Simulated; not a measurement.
Values are calculated unless marked as measured or tabulated.
The hassium ion Hs+ inside a hard spherical wall (all orbitals vanish at R), configuration held at [Rn] 5f14 6d5 7s2 and not refilled when levels cross. Code: a radial shooting solver on a logarithmic mesh with Libxc functionals. Model: scalar-relativistic Kohn-Sham, PBE, spin-unpolarised, spherical densities, finite nucleus; Fermi nuclear charge, rms radius 5.97 fm (estimated from 0.836 A^(1/3) + 0.57 fm). Eigenvalues in eV, with the zero of energy where the potential of the charges vanishes at infinity; a dash marks a level that is unbound or too diffuse for the functional's potential to be trusted. A positive occupied level is held by the wall or, in an anion where self-interaction has pushed it up, behind a barrier. The pressure on the wall is -dE/dV.

R (bohr),E (hartree),kinetic (hartree),e(6p),e(5f),e(7s),e(6d),"e(7p, empty)","e(7d, empty)",pressure (GPa)
free,-42524.7963,54614.920,-56.997,-52.984,-15.689,-14.133,-7.194,-,0
20,-42524.7963,54614.920,-56.997,-52.984,-15.689,-14.133,-7.194,-,< 0.0001
15,-42524.7963,54614.920,-56.997,-52.984,-15.689,-14.133,-7.194,-,< 0.0001
5,-42524.7285,54615.483,-55.625,-51.524,-14.317,-12.892,-3.558,10.089,10.8
3.5,-42523.9036,54620.002,-49.116,-44.207,-4.711,-6.038,13.811,41.390,303
2.5,-42518.6475,54643.978,-31.052,-23.721,36.916,17.990,76.571,128.40,4950
2,-42505.0797,54700.602,0.020,6.534,118.46,61.600,184.14,259.99,29200

Run times: 7 timed runs behind this needed 0.19 to 0.22 s of wall time each (median 0.2 s), on one thread (processor not recorded).
